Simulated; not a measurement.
`C[SiH2][SiH](F)F` → `F[SiH2]F` + `C[SiH]` at 700 K and 1 bar (silylene formation by 1,1-elimination).

Gas-phase electronic energies from the program, PBE0-D4/def2-TZVP geometries. CBS: MP2 limit from def2 TZ/QZ plus the TZ coupled-cluster correction, frozen cores. This one scheme is used for every species. One conformer a species, not always the lowest.

| species | CCSD(T)/CBS energy (Eh) | H − E (kJ/mol) | S (J/(mol·K)) |
| --- | --- | --- | --- |
| `C[SiH2][SiH](F)F` | -819.54558 | 267.2 | 502.0 |
| `F[SiH2]F` | -489.99391 | 100.9 | 321.6 |
| `C[SiH]` | -329.46712 | 151.9 | 322.2 |

H − E and S are ideal-gas, rigid-rotor, harmonic terms from PBE0-D4/def2-TZVP, for one conformer and one mirror image of each species. 1 Eh = 2625.50 kJ/mol, R = 8.31446 J/(mol·K).

Problem. By hand: ΔE, ΔH, ΔS and ΔG.

Solution. ΔE = (-489.99391) + (-329.46712) − (-819.54558) = 0.08455 Eh = 222.0 kJ/mol. Δ(H − E) = 100.9 + 151.9 − 267.2 = -14.4, so ΔH = 207.6 kJ/mol. ΔS = 321.6 + 322.2 − 502.0 = 141.8 J/(mol·K). ΔG = 207.6 − 700 × (141.8)/1000 = 108.3 kJ/mol.

Problem. By hand: the equilibrium constant, and the temperature at which ΔG would vanish if ΔH and ΔS stayed fixed.

Solution. log₁₀ K = −ΔG/(RT ln 10) = -8.1. ΔG = 0 at ΔH/ΔS = 1464 K.

The number of gas molecules changes by +1, which sets the sign of ΔS. A doubt of 5 kJ/mol in ΔE shifts log₁₀ K by 0.4 here. Other conformers and mirror images would add mixing entropy, several J/(mol·K) or more a flexible species. Modes under 60 cm⁻¹, often nearly free rotors, make the harmonic entropy too high. These are equilibria of isolated gas molecules and say nothing of rates. Largest T1 diagnostic: 0.012 (customary marks: 0.02 for closed shells, 0.045 for open ones).

Wall-clock times of runs on species here (5 to 11 atoms): PBE0-D4/def2-TZVP relaxation (3 runs), 2.6 to 9.5 s each; PBE0-D4/def2-TZVP vibrational analysis (3 runs), 4.1 to 64 s each. They ran on 2 to 4 threads of AMD EPYC 9R45 or Arm Neoverse V2 (where recorded). Some hosts were shared, and the program was a development build.
